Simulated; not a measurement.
Born–Oppenheimer molecular dynamics of ClH5OSi2 (9 atoms, charge 0, multiplicity 1). It starts from a relaxed structure.

Method: RKS B3LYP-D4/6-31G.

- ensemble: NVT, Langevin thermostat
- time step: 0.5 fs
- steps asked: 166
- set temperature: 300 K
- friction: 0.005 /fs
- seed: 891457

Frames 0.5 fs apart, positions in Å, forces in eV/Å.

Velocities at 20 fs (Å/ps):

```
Si 0.05 -1.51 1.01
O 3.28 -1.54 -1.67
Si -1.59 -6.30 -4.39
H -3.97 -19.71 22.86
H -10.56 -5.88 1.58
H -20.58 -14.89 -15.71
H 6.08 10.25 9.05
Cl 0.45 1.48 4.12
H -4.19 19.62 -4.75
```

```xyz
9
Properties=species:S:1:pos:R:3:forces:R:3 time_fs=20 energy_less_start_eV=0.096 T=240
Si 0.093 -0.041 -0.183 -0.03 0.22 -0.95
O -0.492 -0.445 1.309 -0.76 -0.17 1.43
Si -1.496 -0.562 2.743 0.10 -0.26 -0.85
H -2.513 -1.657 2.543 0.11 0.08 -0.14
H -0.626 -0.963 3.867 0.32 0.00 0.23
H -2.262 0.681 3.109 0.25 0.09 -0.26
H 1.550 0.305 -0.206 -0.06 -0.12 0.20
Cl -0.911 1.822 -0.814 -0.02 0.06 -0.02
H -0.281 -1.035 -1.267 0.08 0.10 0.37
9
Properties=species:S:1:pos:R:3:forces:R:3 time_fs=20.5 energy_less_start_eV=0.102 T=219
Si 0.093 -0.042 -0.183 0.08 0.34 -0.96
O -0.490 -0.446 1.308 -0.81 -0.20 1.50
Si -1.497 -0.565 2.740 0.04 -0.31 -0.83
H -2.515 -1.667 2.554 0.16 0.11 -0.17
H -0.631 -0.966 3.868 0.34 0.01 0.23
H -2.272 0.674 3.101 0.26 0.10 -0.26
H 1.553 0.310 -0.202 -0.13 -0.15 0.19
Cl -0.911 1.823 -0.811 -0.02 0.06 -0.02
H -0.283 -1.025 -1.268 0.08 0.04 0.32
9
Properties=species:S:1:pos:R:3:forces:R:3 time_fs=21 energy_less_start_eV=0.108 T=211
Si 0.093 -0.043 -0.183 0.18 0.46 -0.94
O -0.489 -0.447 1.308 -0.85 -0.24 1.55
Si -1.498 -0.568 2.738 -0.01 -0.37 -0.80
H -2.517 -1.676 2.564 0.20 0.15 -0.20
H -0.635 -0.968 3.869 0.35 0.04 0.22
H -2.282 0.666 3.093 0.27 0.12 -0.26
H 1.556 0.314 -0.197 -0.19 -0.18 0.18
Cl -0.911 1.824 -0.809 -0.02 0.06 -0.02
H -0.284 -1.016 -1.268 0.06 -0.03 0.26
9
Properties=species:S:1:pos:R:3:forces:R:3 time_fs=21.5 energy_less_start_eV=0.113 T=210
Si 0.093 -0.043 -0.182 0.26 0.57 -0.90
O -0.488 -0.448 1.307 -0.88 -0.26 1.58
Si -1.498 -0.571 2.736 -0.04 -0.43 -0.75
H -2.518 -1.685 2.574 0.24 0.18 -0.22
H -0.639 -0.971 3.872 0.34 0.06 0.19
H -2.290 0.659 3.084 0.28 0.14 -0.25
H 1.558 0.317 -0.191 -0.23 -0.20 0.17
Cl -0.911 1.824 -0.807 -0.02 0.06 -0.02
H -0.285 -1.008 -1.266 0.05 -0.11 0.19
9
Properties=species:S:1:pos:R:3:forces:R:3 time_fs=22 energy_less_start_eV=0.117 T=202
Si 0.093 -0.043 -0.182 0.32 0.68 -0.84
O -0.487 -0.449 1.307 -0.90 -0.29 1.60
Si -1.499 -0.574 2.733 -0.07 -0.48 -0.69
H -2.519 -1.693 2.583 0.27 0.21 -0.25
H -0.642 -0.973 3.874 0.33 0.09 0.16
H -2.298 0.653 3.075 0.29 0.14 -0.25
H 1.559 0.320 -0.184 -0.26 -0.21 0.15
Cl -0.911 1.825 -0.805 -0.02 0.06 -0.01
H -0.286 -0.999 -1.264 0.03 -0.19 0.12
9
Properties=species:S:1:pos:R:3:forces:R:3 time_fs=22.5 energy_less_start_eV=0.122 T=187
Si 0.093 -0.044 -0.181 0.37 0.78 -0.77
O -0.487 -0.451 1.306 -0.91 -0.32 1.61
Si -1.499 -0.577 2.731 -0.10 -0.50 -0.62
H -2.519 -1.701 2.591 0.29 0.22 -0.27
H -0.646 -0.974 3.877 0.32 0.11 0.13
H -2.305 0.648 3.066 0.30 0.13 -0.25
H 1.559 0.323 -0.177 -0.27 -0.22 0.14
Cl -0.911 1.826 -0.804 -0.02 0.06 -0.01
H -0.287 -0.991 -1.262 0.01 -0.27 0.04
9
Properties=species:S:1:pos:R:3:forces:R:3 time_fs=23 energy_less_start_eV=0.125 T=189
Si 0.093 -0.044 -0.181 0.40 0.87 -0.70
O -0.486 -0.452 1.307 -0.92 -0.34 1.60
Si -1.500 -0.580 2.728 -0.12 -0.50 -0.55
H -2.520 -1.707 2.598 0.31 0.23 -0.29
H -0.648 -0.976 3.879 0.30 0.13 0.09
H -2.312 0.644 3.056 0.32 0.12 -0.24
H 1.558 0.326 -0.170 -0.27 -0.23 0.12
Cl -0.911 1.826 -0.802 -0.01 0.06 -0.01
H -0.288 -0.984 -1.260 -0.01 -0.34 -0.04
9
Properties=species:S:1:pos:R:3:forces:R:3 time_fs=23.5 energy_less_start_eV=0.127 T=180
Si 0.093 -0.045 -0.180 0.41 0.95 -0.61
O -0.486 -0.453 1.307 -0.91 -0.35 1.58
Si -1.500 -0.583 2.725 -0.12 -0.51 -0.46
H -2.519 -1.712 2.605 0.31 0.22 -0.31
H -0.650 -0.978 3.882 0.28 0.16 0.06
H -2.318 0.640 3.046 0.33 0.12 -0.24
H 1.557 0.327 -0.162 -0.26 -0.24 0.11
Cl -0.911 1.827 -0.800 -0.01 0.06 -0.01
H -0.289 -0.976 -1.259 -0.02 -0.41 -0.11
9
Properties=species:S:1:pos:R:3:forces:R:3 time_fs=24 energy_less_start_eV=0.128 T=180
Si 0.093 -0.045 -0.180 0.40 1.02 -0.52
O -0.486 -0.454 1.308 -0.90 -0.37 1.53
Si -1.501 -0.586 2.723 -0.10 -0.50 -0.38
H -2.517 -1.717 2.611 0.29 0.20 -0.33
H -0.652 -0.979 3.885 0.26 0.18 0.01
H -2.322 0.636 3.035 0.33 0.11 -0.23
H 1.555 0.329 -0.154 -0.23 -0.24 0.09
Cl -0.911 1.828 -0.798 -0.01 0.06 0.00
H -0.291 -0.969 -1.257 -0.04 -0.47 -0.17
9
Properties=species:S:1:pos:R:3:forces:R:3 time_fs=24.5 energy_less_start_eV=0.127 T=179
Si 0.093 -0.045 -0.180 0.37 1.06 -0.43
O -0.486 -0.456 1.308 -0.87 -0.38 1.46
Si -1.502 -0.590 2.720 -0.07 -0.47 -0.28
H -2.514 -1.721 2.616 0.27 0.17 -0.35
H -0.653 -0.980 3.888 0.22 0.21 -0.03
H -2.326 0.634 3.024 0.33 0.10 -0.21
H 1.552 0.331 -0.146 -0.20 -0.24 0.08
Cl -0.911 1.829 -0.796 -0.01 0.06 0.00
H -0.293 -0.963 -1.256 -0.04 -0.52 -0.22
9
Properties=species:S:1:pos:R:3:forces:R:3 time_fs=25 energy_less_start_eV=0.124 T=183
Si 0.093 -0.045 -0.180 0.33 1.07 -0.35
O -0.486 -0.457 1.309 -0.84 -0.38 1.39
Si -1.502 -0.593 2.718 -0.03 -0.41 -0.20
H -2.510 -1.724 2.620 0.23 0.13 -0.37
H -0.652 -0.980 3.889 0.19 0.23 -0.07
H -2.329 0.633 3.013 0.34 0.08 -0.20
H 1.549 0.332 -0.137 -0.16 -0.23 0.06
Cl -0.911 1.829 -0.794 -0.01 0.06 0.00
H -0.295 -0.959 -1.256 -0.04 -0.54 -0.25
9
Properties=species:S:1:pos:R:3:forces:R:3 time_fs=25.5 energy_less_start_eV=0.120 T=190
Si 0.093 -0.044 -0.179 0.28 1.07 -0.29
O -0.486 -0.459 1.310 -0.82 -0.39 1.31
Si -1.503 -0.597 2.715 0.01 -0.34 -0.12
H -2.506 -1.727 2.623 0.19 0.08 -0.38
H -0.651 -0.979 3.891 0.16 0.25 -0.11
H -2.331 0.632 3.001 0.35 0.05 -0.19
H 1.547 0.332 -0.128 -0.13 -0.23 0.04
Cl -0.911 1.830 -0.792 -0.01 0.06 -0.01
H -0.296 -0.957 -1.257 -0.04 -0.55 -0.26
```

Of the whole run (83 fs, mean temperature of the second half 215 K): The mean temperature of the second half is 28 % below the set value. A run of 0.083 ps of so small a system gives no equilibrium averages. Limits of this set-up: no polarisation functions.

The run took 9 min on 1 thread of Arm Neoverse V1, on a shared host, peak memory 0.13 GiB.
